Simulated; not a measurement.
A set of 12 reactions (isomerisation), with CCSD(T)/CBS values in kJ/mol:

```tsv
reaction	ΔE
`N[SiH2]C[SiH3]` → `C[SiH2]N[SiH3]`	-52.3
`[SiH3][SiH2]B1C[SiH2]1` → `B[SiH]1C[SiH2][SiH2]1`	-119.2
`CBCCCl` → `CC(C)BCl`	-105.2
`C/C(O)=C/N` → `C=C(O)NC`	25.3
`O=C[SiH2][SiH](O)Cl` → `[SiH3]O[Si]1(Cl)CO1`	-150.9
`O[Si@@]1(Br)O[C@H]1F` → `O=CO[SiH](F)Br`	-208.0
`C[SiH](N)[GeH3]` → `[CH3][GeH2][SiH2]N`	20.0
`B[SiH]([SiH3])[SiH3]` → `[SiH3]B([SiH3])[SiH3]`	34.6
`O/C(Cl)=N/[SiH3]` → `O[Si]1(Cl)CN1`	-192.3
`C1N[CH2][Zn][O]1` → `C[N]([ZnH])C=O`	-155.0
`C/C(O)=C/N` → `C/C=C(\N)O`	4.2
`O=COCCO` → `COCOC=O`	33.3
```

Program: an electronic-structure code. Geometries: PBE0-D4/def2-TZVP. ΔE: electronic, gas phase. CBS: MP2 limit from def2 TZ/QZ plus the TZ coupled-cluster correction, frozen cores. Double bonds are as drawn, so ΔE can hold a change between cis and trans. DFT in def2-TZVPP. B3LYP here is the variant with VWN-RPA as its local correlation; programs differ in this. For Br, Ge outer-core shells are correlated without core-valence functions, which leaves a few kJ/mol of doubt a bond. Scalar relativity is left out up to krypton. One conformer a species, not always the lowest. Close contacts that the SMILES don't draw, and that count in the energies: Zn···N 2.41 Å in `C1N[CH2][Zn][O]1`.

(1) Give the mean, mean absolute and largest difference (level minus CCSD(T)/CBS, kJ/mol) for: PBE-D4, r2SCAN-D4, PBE0-D4, ωB97M-V, B2PLYP, PBE, r2SCAN, B3LYP, MP2/def2-TZVPP, SCS-MP2/def2-TZVPP, MP2/def2-QZVPP, SCS-MP2/def2-QZVPP, HF/CBS(def2), MP2/CBS(def2). (Best estimate.)

The largest T1 diagnostic in the set is 0.017, for `C1N[CH2][Zn][O]1` (customary mark 0.02).

CCSD(T)/CBS is a level of theory with its own doubt, and the functionals carry their triple-zeta basis error, so these figures describe this set and don't rank the functionals.

## Answers

(1) The calculation gave: 
| level | mean | mean absolute | largest |
| --- | --- | --- | --- |
| PBE-D4 | 5.1 | 11.1 | 33.9 |
| r2SCAN-D4 | -0.7 | 6.4 | -18.7 |
| PBE0-D4 | 1.9 | 7.4 | 17.1 |
| ωB97M-V | -1.3 | 4.0 | -14.7 |
| B2PLYP | -0.6 | 6.3 | -22.2 |
| PBE | 5.9 | 10.8 | 34.8 |
| r2SCAN | -0.5 | 6.4 | -18.8 |
| B3LYP | 1.6 | 9.9 | -27.8 |
| MP2/def2-TZVPP | -3.6 | 4.1 | -14.3 |
| SCS-MP2/def2-TZVPP | -2.7 | 5.4 | -15.4 |
| MP2/def2-QZVPP | -3.6 | 4.4 | -17.1 |
| SCS-MP2/def2-QZVPP | -2.8 | 4.0 | -11.3 |
| HF/CBS(def2) | -4.7 | 16.8 | 47.2 |
| MP2/CBS(def2) | -3.4 | 4.6 | -16.9 |

Wall-clock times of runs on species here (8 to 14 atoms): PBE-D4/def2-TZVPP single point (23 runs), 1.8 to 5 s each on 2 to 4 threads; r2SCAN-D4/def2-TZVPP single point (23 runs), 2.8 to 8.5 s each on 2 to 4 threads; B97M-V/def2-TZVPP single point (18 runs), 4.8 to 17 s each on 2 to 4 threads; MP2/def2-QZVPP single point (21 runs), 13 to 59 s each on 4 threads; PBE0-D4/def2-TZVP relaxation (23 runs), 19 s to 1.9 min each on 2 to 4 threads, plus one NVIDIA H100 GPU for one of the runs; CCSD(T)/def2-TZVPP single point (21 runs), 68 s to 19 min each on 4 threads. They ran on various AMD EPYC, Arm Neoverse and Intel Xeon processors (where recorded). Some hosts and some GPUs were shared, and the program was a development build.
